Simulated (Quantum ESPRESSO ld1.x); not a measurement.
Results of a calculation; reference values are marked as such.
The mean radii <r> (bohr) of the occupied orbitals of an atom or ion are listed with their occupations. Level of theory: Dirac Kohn-Sham, relativistic LDA (MacDonald-Vosko exchange, VWN5 correlation), spin-unpolarised, spherical densities, point nucleus (ld1.x of Quantum ESPRESSO 7.5).

orbital  occ.      <r>
1s1/2       2  0.01371
2s1/2       2  0.05673
2p1/2       2  0.04597
2p3/2       4  0.05613
3s1/2       2   0.1474
3p1/2       2   0.1384
3p3/2       4   0.1566
3d3/2       4   0.1349
3d5/2       6   0.1402
4s1/2       2   0.3168
4p1/2       2   0.3143
4p3/2       4   0.3482
4d3/2       4   0.3418
4d5/2       6   0.3515
4f5/2       6   0.3324
4f7/2       7   0.3369

Name the element and its charge. Open shells, if any, fill j = l - 1/2 first.

Answer. Z = 92, uranium, charge +33: U33+ in [Kr] 4d10 4f13. The 1s radius gives Z: for a bare nucleus <r> = (2 gamma + 1)/(2Z) with gamma = sqrt(1 - (Z/c)^2), 0.01349 bohr for Z = 92, and screening makes it slightly larger (0.01371 here). The occupations add up to 59, and the charge is Z minus that.

The calculation behind this needed 0.81 s on one thread (processor not recorded).
